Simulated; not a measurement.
Correlation energies from several functionals, in hartree. Species: Lr2+ [Rn] 5f14 7s1; Am+ [Rn] 5f7 7s1; Hg [Hg]; Ge4+ [Ar] 3d10; Cu [Ar] 3d10 4s1. Calculated with a radial shooting solver on a logarithmic mesh with Libxc functionals: non-relativistic Kohn-Sham, r2SCAN, spin-polarised, spherical densities, point nucleus; meta-GGA in the generalised Kohn-Sham scheme. Every spin shell is full or empty, so the densities are truly spherical. Functionals are evaluated on that one density, not self-consistently.

[
 {"functional": "PW92", "Lr2+": "-11.007", "Am+": "-9.9789", "Hg": "-8.3229", "Ge4+": "-2.6730", "Cu": "-2.5449"},
 {"functional": "PZ", "Lr2+": "-11.020", "Am+": "-9.9823", "Hg": "-8.3297", "Ge4+": "-2.6692", "Cu": "-2.5400"},
 {"functional": "Wigner", "Lr2+": "-5.4789", "Am+": "-4.9836", "Hg": "-4.3263", "Ge4+": "-1.5134", "Cu": "-1.5132"},
 {"functional": "Chachiyo", "Lr2+": "-10.898", "Am+": "-9.8681", "Hg": "-8.2312", "Ge4+": "-2.6353", "Cu": "-2.5048"},
 {"functional": "PBE", "Lr2+": "-6.6332", "Am+": "-5.9513", "Hg": "-4.9051", "Ge4+": "-1.4111", "Cu": "-1.3434"},
 {"functional": "PBEsol", "Lr2+": "-7.3782", "Am+": "-6.6392", "Hg": "-5.4895", "Ge4+": "-1.6102", "Cu": "-1.5406"},
 {"functional": "OP (B88)", "Lr2+": "-5.5724", "Am+": "-5.0431", "Hg": "-4.2559", "Ge4+": "-1.3762", "Cu": "-1.3190"},
 {"functional": "revTPSS", "Lr2+": "-6.6730", "Am+": "-5.9920", "Hg": "-4.9465", "Ge4+": "-1.4323", "Cu": "-1.3687"},
 {"functional": "r2SCAN", "Lr2+": "-6.6983", "Am+": "-6.0201", "Hg": "-4.9575", "Ge4+": "-1.4093", "Cu": "-1.3718"}
]

Cost: 5 timed runs behind this needed 0.24 to 0.52 s of wall time each (median 0.43 s), on one thread (processor not recorded).
